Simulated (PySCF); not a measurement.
A side-by-side comparison of computed properties.

First species: C4H6N2.
Cartesian coordinates in Å at the GFN2-xTB level; atoms count from 1:
```xyz
12
C4H6N2 angstrom
C      1.8495    0.0283    0.3661
C      0.3793    0.1287    0.1895
N     -0.4173    0.9491    0.8184
C     -1.6701    0.6996    0.3507
C     -1.6334   -0.2935   -0.5813
N     -0.3161   -0.6552   -0.6794
H      2.1631    0.7527    1.1109
H      2.3650    0.2344   -0.5719
H      2.1302   -0.9706    0.6999
H     -2.5107    1.2527    0.7180
H     -2.4004   -0.7606   -1.1635
H      0.0619   -1.3662   -1.2834
```

Second species: C5H8N2Si.
Bonds: C1–N2 (double), N2–Si3, Si3–N4, N4–C5 (aromatic), C5–C6 (aromatic), C6–C7 (aromatic), C7–C8 (aromatic), N4–C8 (aromatic). Hydrogens: H9, H10 on C1; H11, H12 on Si3; H13 on C5; H14 on C6; H15 on C7; H16 on C8.

Levels: PBE0/def2-SVPD for dipole moment, HOMO energy, LUMO energy, HOMO–LUMO gap, static isotropic polarisability and electronic spatial extent ⟨r²⟩ about the centre of nuclear charge; TDDFT PBE0/def2-SVPD for lowest singlet excitation; TDA PBE0/def2-SVPD for lowest triplet excitation (Tamm–Dancoff); GFN2-xTB for rotational constant A and rotational constant C. Geometries: GFN2-xTB. Each species is one conformer at its optimised geometry, gas phase, non-relativistic unless stated; the electronic structure was computed with PySCF and density fitting.

The conformers computed, where there is a choice (atom-mapped SMILES and torsion angles):
- `[CH2:1]=[N:2][SiH2:3][n:4]1[cH:5][cH:6][cH:7][cH:8]1`: C1–N2–Si3–N4 128°, N2–Si3–N4–C5 47°

(1) Which has the higher LUMO energy?

(2) Which of the two has the higher dipole moment, and by how much?

(3) Which has the higher HOMO energy?

(4) Which of the two has the higher S1 energy, and by how much?

(5) Which has the higher rotational constant C?

(6) Which has the higher rotational constant A?

(7) Which has the higher static isotropic polarisability?

(8) Which of the two has the higher ⟨r²⟩, and by how much?

Results:

(1) The first: 0.55 eV against -1.22 eV, a difference of 1.77 eV.

(2) The first: 3.62 D against 2.80 D, a difference of 0.82 D.

(3) The second: -6.09 eV against -6.41 eV, a difference of 0.32 eV.

(4) The first: 5.80 eV against 3.96 eV, a difference of 1.84 eV.

(5) The first: 2.648 GHz against 0.936 GHz, a difference of 1.712 GHz.

(6) The first: 9.009 GHz against 4.482 GHz, a difference of 4.527 GHz.

(7) The second: 96.4 au against 59.0 au, a difference of 37.4 au.

(8) The second: 1275 bohr² against 491 bohr², a difference of 784 bohr².

On the first: The principal polarisabilities are 40.8, 61.4 and 74.6 au; their mean is the isotropic value. The 6 singlets span 5.80 to 7.15 eV, and their oscillator strengths add up to 0.25.

On the second: No computed singlet falls in the visible range (750 to 380 nm, 1.65 to 3.26 eV); S1 lies 0.70 eV above its blue end. S1 lies 0.91 eV below the HOMO–LUMO gap; its leading configuration is HOMO→LUMO, weight 0.53, beside HOMO−2→LUMO, weight 0.44.

Time and hardware: of two timed runs behind this (TDDFT PBE0/def2-SVPD; inputs of 12 to 16 atoms), the shorter took 18 s of wall time and the longer 83 s, on one thread of Arm Neoverse N1 or Arm Neoverse V1. The hosts were shared, so the times are rough.
